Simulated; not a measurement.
Results of a calculation; reference values are marked as such.
Species: Mc. Configuration: [Rn] 5f14 6d10 7s2 7p3 (a chosen configuration; the ground configuration is not known). Code: a radial shooting solver on a logarithmic mesh with Libxc functionals. Model: Dirac Kohn-Sham, AM05, spin-unpolarised, spherical densities, finite nucleus; open shells fill j = l - 1/2 first; Fermi nuclear charge, rms radius 6.1 fm (estimated from 0.836 A^(1/3) + 0.57 fm).

Radial electron density D(r) = 4 pi r^2 rho(r):

```
   r/bohr * D(r) (the largest magnitude, 239, reaches the edge; | marks zero)
 0.002233 |                                     *
   0.0031 |                                            *
 0.004304 |                                                *
 0.005975 |                                                *
 0.008294 |                                             *
  0.01151 |                                        *
  0.01598 |                                          *
  0.02219 |                                                 *
   0.0308 |                                                     *
  0.04242 |                                               *
  0.05888 |                                             *
  0.08174 |                                                      *
   0.1135 |                                              *
   0.1575 |                                      *
   0.2187 |                                          *
   0.3035 |                        *
   0.4214 |                 *
    0.585 |               *
   0.8056 |        *
    1.118 |    *
    1.552 |  *
    2.155 |*
    2.992 *
    4.153 *
    5.765 *
    8.003 *
    11.11 *
```

D(r) has 5 maxima, at r = 0.00513, 0.0294, 0.0858, 0.202, 0.464 bohr, and minima at 0.0129, 0.0514, 0.148, 0.395 bohr, inside which lie 2.30, 10.45, 30.38, 63.79 electrons.

Timing: the calculation behind this took 0.31 s of wall time on one thread (processor not recorded).
